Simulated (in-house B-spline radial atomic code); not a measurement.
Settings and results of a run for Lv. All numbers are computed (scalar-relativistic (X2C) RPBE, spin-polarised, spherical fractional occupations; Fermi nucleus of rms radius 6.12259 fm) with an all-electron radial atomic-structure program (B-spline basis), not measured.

Command:
```bash
python run_scf.py task.json out
```
Settings (nuclear radius in fm, mass in u):
```
Z                116
configuration    [Rn] 5f14 6d10 7s2 7p4
hamiltonian      x2c
method           rpbe,pbe
spin_polarised   True
nucleus          fermi
rms_radius       6.12259
atomic_mass      293.20458
speed_of_light   137.035999084
```

Output (hartree, bohr):
```
 radial grid: 76 intervals, B-splines of order 8, outer radius 50 bohr

 iter        energy (Eh)    residual
    1      -51790.722006    3.78e+00
    2      -51799.365086    4.34e-01
    3      -51800.208482    1.54e-01
    4      -51800.264738    6.34e-02
    5      -51800.270964    1.29e-02
    6      -51800.271537    2.41e-03
    7      -51800.271593    6.09e-04
    8      -51800.271601    1.25e-04
    9      -51800.271602    1.40e-05
   10      -51800.271602    1.26e-06
   11      -51800.271602    1.67e-07

 total energy                    -51800.27160
 kinetic                           77188.2767
 electron-nucleus                -146532.7195
 Hartree                           18323.6695
 exchange-correlation               -779.4983

 orbital      occ     eigenvalue          <r>       <r^2>       <1/r>       r_max
 1s up      1.000     -7736.6271   0.00805977 0.000100761     262.951    0.003591
 1s down    1.000     -7736.6263   0.00805977 0.000100761     262.951    0.003591
 2s up      1.000     -1602.5360    0.0370944   0.0017113     66.7664     0.03157
 2s down    1.000     -1602.5357    0.0370944   0.0017113     66.7664     0.03157
 2p up      3.000     -1194.6605    0.0383149  0.00183131     34.7761     0.02895
 2p down    3.000     -1194.6600    0.0383149  0.00183131     34.7761     0.02895
 3s up      1.000      -433.6472    0.0998979   0.0116163     21.9074     0.09321
 3s down    1.000      -433.6468    0.0998979   0.0116163     21.9074     0.09321
 3p up      3.000      -325.1946     0.109725   0.0141255     13.6693      0.1017
 3p down    3.000      -325.1942     0.109725   0.0141255     13.6693      0.1017
 3d up      5.000      -255.1973       0.1035   0.0125201     11.5792     0.08549
 3d down    5.000      -255.1970       0.1035   0.0125201     11.5792     0.08549
 4s up      1.000      -126.4276     0.214717   0.0523278     8.90179      0.2074
 4s down    1.000      -126.4271     0.214717   0.0523278     8.90179      0.2074
 4p up      3.000       -91.2168     0.241892   0.0666879     6.16988      0.2329
 4p down    3.000       -91.2163     0.241891   0.0666876     6.16989      0.2329
 4d up      5.000       -65.1013     0.253005   0.0736443     5.28992      0.2384
 4d down    5.000       -65.1008     0.253004   0.0736438     5.28993      0.2384
 5s up      1.000       -34.1974     0.422429    0.199906     3.99156      0.4116
 5s down    1.000       -34.1964     0.422431    0.199907     3.99152      0.4116
 5p up      3.000       -22.2969     0.488608    0.268139     2.93573      0.4719
 5p down    3.000       -22.2960     0.488601     0.26813     2.93575      0.4719
 4f up      7.000       -43.0618     0.239607   0.0660524     4.87611      0.2001
 4f down    7.000       -43.0612     0.239606   0.0660518     4.87612      0.2001
 5d up      5.000       -12.7685     0.553852    0.347245     2.44551      0.5226
 5d down    5.000       -12.7674     0.553829    0.347215     2.44561      0.5226
 6s up      1.000        -6.9341     0.844272    0.793442     1.76448       0.803
 6s down    1.000        -6.9316     0.844354    0.793594     1.76431       0.803
 6p up      3.000        -3.5353      1.04116     1.21085     1.29105      0.9662
 6p down    3.000        -3.5336      1.04083     1.20972     1.29113      0.9664
 5f up      7.000        -4.5769     0.641396    0.475322     2.01868      0.5673
 5f down    7.000        -4.5753     0.641369    0.475285     2.01879      0.5673
 6d up      5.000        -0.9521      1.41545      2.2839    0.918642       1.219
 6d down    5.000        -0.9439      1.40498     2.24559    0.924435       1.218
 7s up      1.000        -0.7812      1.97804     4.38694    0.671623       1.753
 7s down    1.000        -0.7520      1.95608     4.29157    0.681478       1.739
 7p up      3.000        -0.2094      2.98589     10.2106    0.422433       2.477
 7p down    1.000        -0.1653      3.06042     10.8637    0.416797       2.458

 Slater integrals (Eh)
   F0(7s up,7s up)               0.455320
   F0(7s up,7s down)             0.457850
   F0(7s up,7p up)               0.352758
   G1(7s up,7p up)               0.171597
   F0(7s up,7p down)             0.348103
   F0(7s down,7s down)           0.460436
   F0(7s down,7p up)             0.353725
   F0(7s down,7p down)           0.349050
   G1(7s down,7p down)           0.164744
   F0(7p up,7p up)               0.303031
   F2(7p up,7p up)               0.163357
   F0(7p up,7p down)             0.299593
   F2(7p up,7p down)             0.160167
   F0(7p down,7p down)           0.296241
   F2(7p down,7p down)           0.157132
```


One-electron X2C: radii and densities carry no picture-change correction, so inner-shell <1/r> comes out high (for 1s by about 2 % at Z = 33, 5 % at 54, 10 % at 75, 30 % at 118) and <r> low.

A run of the calculation behind this took 0.44 s of wall time on one thread (processor not recorded).
